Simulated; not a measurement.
A set of 12 reactions (redistribution), with CCSD(T)/CBS values in kJ/mol:

| reaction | ΔE |
| --- | --- |
| `C[S][Al]([F])[SiH3]` + `[Li][F]` → `[F][Al]([F])[SiH3]` + `[Li][S]C` | -7.8 |
| `O[Si](F)([SiH3])S` + `[SiH3]O[SiH2]S` → `F[SiH]([SiH3])S` + `O[SiH2]O[SiH2]S` | -3.6 |
| `C[Se][Sn]([CH3])([F])[Cl]` + `CO[SiH2]F` → `CO[SiH2][Se]C` + `[CH3][Sn]([F])([F])[Cl]` | 117.3 |
| `[SiH3]B(Cl)[SeH]` + `CO[Si](N)(O)[SiH3]` → `N[Si](O)([SiH3])O[SiH3]` + `CB(Cl)[SeH]` | -222.1 |
| `C[NH][Zr]([Cl])([Cl])[Cl]` + `N[SiH]([SiH3])Br` → `[Cl][Zr]([Cl])([Cl])[Br]` + `CN[SiH](N)[SiH3]` | -24.1 |
| `[SiH3][SbH2]` + `COCS[SiH3]` → `[SiH3]OCS[SiH3]` + `[CH3][SbH2]` | -99.0 |
| `C[S][AlH][OH]` + `O[SiH2][O][GeH2][OH]` → `C[S][AlH2]` + `[OH][GeH2][O][SiH](O)O` | 8.6 |
| `[Cl][In]([Cl])[I]` + `NB1BC1` → `[NH2][In]([Cl])[Cl]` + `IB1BC1` | 160.8 |
| `[F][Ti]([F])([F])[Cl]` + `B[SiH](F)[SeH]` → `[F][Ti]([F])([F])[SeH]` + `B[SiH](F)Cl` | 26.6 |
| `[Cl][Sc]([Cl])[Cl]` + `NB(O)O` → `[NH2][Sc]([Cl])[Cl]` + `OB(O)Cl` | 102.6 |
| `N[Si](F)([SiH3])S` + `[OH][Ti]([OH])([F])[Cl]` → `O[Si](F)([SiH3])S` + `[NH2][Ti]([OH])([F])[Cl]` | 6.7 |
| `[F][GaH][GaH2]` + `[CH3][SnH2][C]#N` → `N#[C][GaH][F]` + `[CH3][SnH2][GaH2]` | -13.2 |

Program: an electronic-structure code. Geometries: PBE0-D4/def2-TZVP. ΔE: electronic, gas phase. CCSD(T)/CBS is the MP2 limit (def2-TZVPP, def2-QZVPP) plus CCSD(T) − MP2 in def2-TZVPP, frozen cores. This one scheme is used for every species. DFT in def2-TZVPP. B3LYP here is the variant with VWN-RPA as its local correlation; programs differ in this. def2 core potentials past Kr. For Br, Ga, Ge, I, In, Li, Sb, Sc, Se, Sn, Ti, Zr outer-core shells are correlated without core-valence functions, which leaves a few kJ/mol of doubt a bond. Scalar relativity is left out up to krypton. One conformer a species, not always the lowest. Close contacts that the SMILES don't draw, and that count in the energies: H···B 1.43 Å in `IB1BC1`; Se···B 2.25 Å in `B[SiH](F)[SeH]`.

Give the mean, mean absolute and largest difference (level minus CCSD(T)/CBS, kJ/mol) for: r2SCAN-D4, B3LYP-D4, ωB97X-V, ωB97M-V, PBE, r2SCAN, PBE0, B3LYP, HF/def2-TZVPP, MP2/def2-TZVPP, CCSD(T)/def2-TZVPP, HF/def2-QZVPP, SCS-MP2/def2-QZVPP, MP2/CBS(def2). (An estimate is asked.)

The calculation gave: 
```csv
level,mean,mean absolute,largest
r2SCAN-D4,3.4,5.1,17.4
B3LYP-D4,3.5,3.9,18.5
ωB97X-V,2.1,4.3,-8.1
ωB97M-V,1.6,3.5,10.4
PBE,7.3,11.0,28.1
r2SCAN,3.3,4.9,17.1
PBE0,5.3,6.7,18.8
B3LYP,3.1,4.2,19.2
HF/def2-TZVPP,-2.5,15.1,-49.5
MP2/def2-TZVPP,-1.7,4.6,-12.6
CCSD(T)/def2-TZVPP,-0.3,1.7,-4.0
HF/def2-QZVPP,-3.2,15.8,-50.0
SCS-MP2/def2-QZVPP,-2.2,3.7,-9.1
MP2/CBS(def2),-1.4,4.3,-12.4
```

The largest T1 diagnostic in the set is 0.024, for `[NH2][Ti]([OH])([F])[Cl]` (customary mark 0.02).

CCSD(T)/CBS is a level of theory with its own doubt, and the functionals carry their triple-zeta basis error, so these figures describe this set and don't rank the functionals.

Wall-clock times of runs on species here (2 to 15 atoms): PBE0-D4/def2-TZVPP single point (47 runs), 0.36 to 18 s each on 2 to 4 threads, plus one NVIDIA H100 GPU for 7 of the runs; CCSD(T)/def2-QZVPP single point (4 runs), 1.7 s to 5.2 min each on 2 threads, plus one NVIDIA H100 GPU for 2 of the runs; MP2/def2-QZVPP single point (43 runs), 2.4 to 56 s each on 2 to 4 threads, plus one NVIDIA H100 GPU for 9 of the runs; PBE0-D4/def2-TZVP vibrational analysis (33 runs), 3.4 s to 5.7 min each on 2 to 4 threads, plus one NVIDIA H100 GPU for one of the runs. They ran on various AMD EPYC, Arm Neoverse and Intel Xeon processors (where recorded). Some hosts and some GPUs were shared with other jobs. The program was a development build.
